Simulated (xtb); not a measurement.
xtb input (GFN1-xTB):

```bash
xtb mol.xyz --gfn 1 --sp --chrg -1 --uhf 1
```
mol.xyz:
```
2

Cl    -0.00000000    -0.00000000    -1.35530721
Cl     0.00000000     0.00000000     1.35530721
```

Output:

```
-----------------------------------------------------------
     |                   =====================                   |
     |                           x T B                           |
     |                   =====================                   |
     |                         S. Grimme                         |
     |          Mulliken Center for Theoretical Chemistry        |
     |                    University of Bonn                     |
      -----------------------------------------------------------

   xtb is free software: you can redistribute it and/or modify it under
   the terms of the GNU Lesser General Public License as published by
   the Free Software Foundation, either version 3 of the License, or
   (at your option) any later version.

   xtb is distributed in the hope that it will be useful,
   but WITHOUT ANY WARRANTY; without even the implied warranty of
   MERCHANTABILITY or FITNESS FOR A PARTICULAR PURPOSE.  See the
   GNU Lesser General Public License for more details.

   Cite this work as:
   * C. Bannwarth, E. Caldeweyher, S. Ehlert, A. Hansen, P. Pracht,
     J. Seibert, S. Spicher, S. Grimme, WIREs Comput. Mol. Sci., 2020, 11,
     e01493. DOI: 10.1002/wcms.1493

   for GFN2-xTB:
   * C. Bannwarth, S. Ehlert and S. Grimme., J. Chem. Theory Comput., 2019,
     15, 1652-1671. DOI: 10.1021/acs.jctc.8b01176
   for GFN1-xTB:
   * S. Grimme, C. Bannwarth, P. Shushkov, J. Chem. Theory Comput., 2017,
     13, 1989-2009. DOI: 10.1021/acs.jctc.7b00118
   for GFN0-xTB:
   * P. Pracht, E. Caldeweyher, S. Ehlert, S. Grimme, ChemRxiv, 2019, preprint.
     DOI: 10.26434/chemrxiv.8326202.v1
   for GFN-FF:
   * S. Spicher and S. Grimme, Angew. Chem. Int. Ed., 2020, 59, 15665-15673.
     DOI: 10.1002/anie.202004239

   for ALPB and GBSA implicit solvation:
   * S. Ehlert, M. Stahn, S. Spicher, S. Grimme, J. Chem. Theory Comput.,
     2021, 17, 4250-4261. DOI: 10.1021/acs.jctc.1c00471

   for ddCOSMO and CPCM-X implicit solvation:
   * M. Stahn, S. Ehlert, S. Grimme, J. Phys. Chem. A,
     2023, XX, XXXX-XXXX. DOI: 10.1021/acs.jpca.3c04382

   for DFT-D4:
   * E. Caldeweyher, C. Bannwarth and S. Grimme, J. Chem. Phys., 2017,
     147, 034112. DOI: 10.1063/1.4993215
   * E. Caldeweyher, S. Ehlert, A. Hansen, H. Neugebauer, S. Spicher,
     C. Bannwarth and S. Grimme, J. Chem. Phys., 2019, 150, 154122.
     DOI: 10.1063/1.5090222
   * E. Caldeweyher, J.-M. Mewes, S. Ehlert and S. Grimme, Phys. Chem. Chem. Phys.
     2020, 22, 8499-8512. DOI: 10.1039/D0CP00502A

   for sTDA-xTB:
   * S. Grimme and C. Bannwarth, J. Chem. Phys., 2016, 145, 054103.
     DOI: 10.1063/1.4959605

   in the mass-spec context:
   * V. Asgeirsson, C. Bauer and S. Grimme, Chem. Sci., 2017, 8, 4879.
     DOI: 10.1039/c7sc00601b
   * J. Koopman and S. Grimme, ACS Omega 2019, 4, 12, 15120-15133.
     DOI: 10.1021/acsomega.9b02011

   for metadynamics refer to:
   * S. Grimme, J. Chem. Theory Comput., 2019, 155, 2847-2862
     DOI: 10.1021/acs.jctc.9b00143

   for SPH calculations refer to:
   * S. Spicher and S. Grimme, J. Chem. Theory Comput., 2021, 17, 1701-1714
     DOI: 10.1021/acs.jctc.0c01306

   for ONIOM refer to:
   * C. Plett, A. Katbashev, S. Ehlert, S. Grimme, M. Bursch,
     Phys. Chem. Chem. Phys., 2023, 25, 17860-17868. DOI: 10.1039/D3CP02178E

   for DIPRO refer to:
   * J. Kohn, N. Gildemeister, S. Grimme, D. Fazzi, A. Hansen,
     J. Chem. Phys., 2023, just accepted.

   for PTB refer to:
   * S. Grimme, M. Mueller, A. Hansen, J. Chem. Phys., 2023, 158, 124111.
     DOI: 10.1063/5.0137838

   with help from (in alphabetical order)
   P. Atkinson, C. Bannwarth, F. Bohle, G. Brandenburg, E. Caldeweyher
   M. Checinski, S. Dohm, S. Ehlert, S. Ehrlich, I. Gerasimov, C. Hölzer
   A. Katbashev, J. Kohn, J. Koopman, C. Lavigne, S. Lehtola, F. März, M. Müller,
   F. Musil, H. Neugebauer, J. Pisarek, C. Plett, P. Pracht, F. Pultar,
   J. Seibert, P. Shushkov, S. Spicher, M. Stahn, M. Steiner, T. Strunk,
   J. Stückrath, T. Rose, and J. Unsleber

   ID    Z sym.   atoms
    1   17 Cl     1, 2

           -------------------------------------------------
          |                Calculation Setup                |
           -------------------------------------------------

molecular fragmentation (1/2 indicates fragments):
12
# atoms in fragment 1/2:     1     1
 fragment masses (1/2) :       35.45       35.45
CMA distance (Bohr)    :   5.122
constraining FC (au)   :  0.0500

           -------------------------------------------------
          |                 G F N 1 - x T B                 |
           -------------------------------------------------

        Reference                      10.1021/acs.jctc.7b00118
      * Hamiltonian:
        H0-scaling (s, p, d)           1.850000    2.250000    2.000000
        zeta-weighting                 0.000000
      * Dispersion:
        s8                             2.400000
        a1                             0.630000
        a2                             5.000000
        s9                             0.000000
      * Repulsion:
        kExp                           1.500000
        rExp                           1.000000
      * Coulomb:
        alpha                          2.000000
        third order                    atomic
        anisotropic                    false
      * Halogen bond correction:
        rad-scale                      1.300000
        damping                        0.440000

          ...................................................
          :                      SETUP                      :
          :.................................................:
          :  # basis functions                  20          :
          :  # atomic orbitals                  18          :
          :  # shells                            6          :
          :  # electrons                        15          :
          :  # halogen bonds                     0          :
          :  max. iterations                   250          :
          :  Hamiltonian                  GFN1-xTB          :
          :  restarted?                      false          :
          :  GBSA solvation                  false          :
          :  PC potential                    false          :
          :  electronic temp.          300.0000000     K    :
          :  accuracy                    1.0000000          :
          :  -> integral cutoff          0.2500000E+02      :
          :  -> integral neglect         0.1000000E-07      :
          :  -> SCF convergence          0.1000000E-05 Eh   :
          :  -> wf. convergence          0.2000000E-04 e    :
          :  Broyden damping             0.4000000          :
          :  net charge                         -1          :
          :  unpaired electrons                  1          :
          ...................................................

 iter      E             dE          RMSdq      gap      omega  full diag
   1     -8.7256648 -0.872566E+01  0.200E+00   11.94       0.0  T
   2     -8.7256672 -0.234060E-05  0.120E+00   11.84       1.0  T
   3     -8.7256685 -0.133454E-05  0.278E-03   11.69      25.5  T
   4     -8.7256685 -0.164313E-11  0.163E-03   11.69      43.4  T
   5     -8.7256685 -0.929035E-12  0.240E-09   11.69  100000.0  T
   6     -8.7256685  0.355271E-14  0.398E-14   11.69  100000.0  T

   *** convergence criteria satisfied after 6 iterations ***

         #    Occupation            Energy/Eh            Energy/eV
      -------------------------------------------------------------
         1        2.0000           -0.6563341             -17.8598
         2        2.0000           -0.6521343             -17.7455
         3        2.0000           -0.3072739              -8.3613
         4        2.0000           -0.2801062              -7.6221
         5        2.0000           -0.2801062              -7.6221
         6        2.0000           -0.2666575              -7.2561
         7        2.0000           -0.2666575              -7.2561
         8        1.0000           -0.2304185              -6.2700 (HOMO)
         9                          0.1991295               5.4186 (LUMO)
        10                          0.1991295               5.4186
        11                          0.2022070               5.5023
        12                          0.2022070               5.5023
        13                          0.2033591               5.5337
       ...                                ...                  ...
        18                          0.2247097               6.1147
      -------------------------------------------------------------
                  HL-Gap            0.4295480 Eh           11.6886 eV
             Fermi-level           -0.1319266 Eh           -3.5899 eV

 SCC (total)                   0 d,  0 h,  0 min,  0.002 sec
 SCC setup                      ...        0 min,  0.000 sec (  3.776%)
 Dispersion                     ...        0 min,  0.000 sec (  1.797%)
 classical contributions        ...        0 min,  0.000 sec (  0.764%)
 integral evaluation            ...        0 min,  0.001 sec ( 28.830%)
 iterations                     ...        0 min,  0.001 sec ( 35.294%)
 molecular gradient             ...        0 min,  0.000 sec ( 24.597%)
 printout                       ...        0 min,  0.000 sec (  4.600%)

         :::::::::::::::::::::::::::::::::::::::::::::::::::::
         ::                     SUMMARY                     ::
         :::::::::::::::::::::::::::::::::::::::::::::::::::::
         :: total energy              -8.726022022883 Eh    ::
         :: gradient norm              0.012156407496 Eh/a0 ::
         :: HOMO-LUMO gap             11.688594684678 eV    ::
         ::.................................................::
         :: SCC energy                -8.725668518943 Eh    ::
         :: -> electrostatic           0.104047629730 Eh    ::
         :: repulsion energy           0.000004805726 Eh    ::
         :: dispersion energy         -0.000358309665 Eh    ::
         :: halogen bond corr.         0.000000000000 Eh    ::
         :: add. restraining           0.000000000000 Eh    ::
         :: total charge              -0.999999999805 e     ::
         :::::::::::::::::::::::::::::::::::::::::::::::::::::

           -------------------------------------------------
          |                Property Printout                |
           -------------------------------------------------

    * Orbital Energies and Occupations

         #    Occupation            Energy/Eh            Energy/eV
      -------------------------------------------------------------
         1        2.0000           -0.6563341             -17.8598
         2        2.0000           -0.6521343             -17.7455
         3        2.0000           -0.3072739              -8.3613
         4        2.0000           -0.2801062              -7.6221
         5        2.0000           -0.2801062              -7.6221
         6        2.0000           -0.2666575              -7.2561
         7        2.0000           -0.2666575              -7.2561
         8        1.0000           -0.2304185              -6.2700 (HOMO)
         9                          0.1991295               5.4186 (LUMO)
        10                          0.1991295               5.4186
        11                          0.2022070               5.5023
        12                          0.2022070               5.5023
        13                          0.2033591               5.5337
        14                          0.2039063               5.5486
        15                          0.2039063               5.5486
        16                          0.2093992               5.6980
        17                          0.2093992               5.6980
        18                          0.2247097               6.1147
Note: The following floating-point exceptions are signalling: IEEE_DENORMAL
normal termination of xtb
      -------------------------------------------------------------
                  HL-Gap            0.4295480 Eh           11.6886 eV
             Fermi-level           -0.1319266 Eh           -3.5899 eV

  Mulliken/CM5 charges         n(s)   n(p)   n(d)
     1Cl   -0.50000 -0.50000   1.999  5.496  0.004
     2Cl   -0.50000 -0.50000   1.999  5.496  0.004

Wiberg/Mayer (AO) data.
largest (>0.10) Wiberg bond orders for each atom

 ---------------------------------------------------------------------------
     #   Z sym  total        # sym  WBO       # sym  WBO       # sym  WBO
 ---------------------------------------------------------------------------
     1  17 Cl   0.515 --     2 Cl   0.515
     2  17 Cl   0.515 --     1 Cl   0.515
 ---------------------------------------------------------------------------

Topologies differ in total number of bonds
Writing topology from bond orders to xtbtopo.mol

 dipole moment from electron density (au)
     X       Y       Z
   0.0000   0.0000   0.0000  total (Debye):    0.000

           -------------------------------------------------
          | TOTAL ENERGY               -8.726022022883 Eh   |
          | GRADIENT NORM               0.012156407496 Eh/α |
          | HOMO-LUMO GAP              11.688594684678 eV   |
           -------------------------------------------------

------------------------------------------------------------------------
------------------------------------------------------------------------
 total:
 SCF:
```
